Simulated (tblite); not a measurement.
Species: C4H5N2O2S (doublet state).
Cartesian coordinates in Å at the GFN2-xTB level; atoms count from 1:
```
atom  x, y, z in Å
C1     2.231    1.221    0.326
O2     2.131   -0.195    0.371
C3     0.922   -0.684    0.185
N4    -0.163   -0.043   -0.030
C5    -1.214   -0.940   -0.170
C6    -2.483   -0.461   -0.410
O7    -2.742    0.851   -0.515
N8    -0.918   -2.242   -0.060
S9     0.670   -2.442    0.221
H10    1.610    1.671    1.103
H11    3.280    1.452    0.495
H12    1.910    1.594   -0.649
H13   -3.330   -1.113   -0.526
H14   -1.906    1.330   -0.393
```

Calculated harmonic vibrations of the isolated species, GFN2-xTB (tblite), most abundant isotopes, no scaling. Errors from tens to a few hundred cm⁻¹ against measured bands are possible. One conformer, not necessarily the lowest. Open shells enter through the occupations alone, without spin polarisation, and single modes of such species can be off by tens of per cent.

Harmonic wavenumbers (cm⁻¹): 108.7, 122.2, 123.2, 153.9, 218.1, 221.9, 305.4, 366.5, 446.3, 538.2, 576.6, 577.6, 639.5, 662.7, 733.2, 737.4, 863.5, 1005.1, 1021.6, 1102.2, 1119.6, 1148.1, 1185.2, 1242.8, 1273.7, 1306.6, 1387.1, 1441.5, 1462.2, 1539.5, 1637.9, 2973.5, 2984.6, 3045.7, 3144.4, 3419.1.

A = 2055, B = 1183, C = 754.5 MHz; mass 145.007 u (most abundant isotopes); point group Cs, symmetry number 1; spin multiplicity 2.

Q: What is the zero-point energy?

A: ½Σν̃ = 20418 cm⁻¹ = 58.38 kcal/mol.

Q: What is S at 298.15 K and 1 bar for an ideal gas of classical rigid rotors and harmonic oscillators?

A: Translation 40.85, rotation 29.55, vibration 22.77, spin (R ln 2) 1.38: S = 94.6 cal/(mol K).

Q: And Cp and H(298.15 K) − H(0)?

A: Cp = 33.71 cal/(mol K), of which vibrations give 25.76 (their classical limit is 36 R = 71.5); H(298.15 K) − H(0) = 6.21 kcal/mol without the zero-point energy, 3.84 from vibrations.

Q: What must be added to the electronic energy to get the Gibbs energy at 298.15 K and 1 bar?

A: ZPE + [H(298.15 K) − H(0)] − T·S = 58.38 + 6.21 − 28.19 = 36.40 kcal/mol.

Q: Which modes carry the vibrational entropy at 298.15 K?

A: 108.7 cm⁻¹: 3.29; 122.2 cm⁻¹: 3.07; 123.2 cm⁻¹: 3.05; 153.9 cm⁻¹: 2.62; 218.1 cm⁻¹: 1.97; 221.9 cm⁻¹: 1.94 cal/(mol K); the other 30 give 6.82 together.

Q: How do the functions run with temperature in this model?

A: 
| T (K) | S (cal/(mol K)) | Cp (cal/(mol K)) | H − H(0) (kcal/mol) | G − H(0) (kcal/mol) | ln q(vib) |
| --- | --- | --- | --- | --- | --- |
| 50 | 58.7 | 11.2 | 0.44 | -2.49 | 0.12 |
| 100 | 68.3 | 16.9 | 1.15 | -5.68 | 0.83 |
| 373.15 | 102.7 | 39.3 | 8.95 | -29.38 | 6.61 |
| 500 | 115.4 | 47.2 | 14.46 | -43.23 | 9.32 |
| 750 | 136.7 | 57.6 | 27.68 | -74.84 | 14.40 |
| 1000 | 154.2 | 63.8 | 42.91 | -111.26 | 19.03 |

q(vib) and H(0) count from the zero-point level.

Hindered rotation and anharmonicity are outside this model. Other conformers, if any are populated, would add a mixing term that is left out.

Timing: the GFN2-xTB harmonic vibrations run behind this (14 atoms in its input) took 0.38 s of wall time on one thread of Arm Neoverse V2. The host was shared with other jobs.
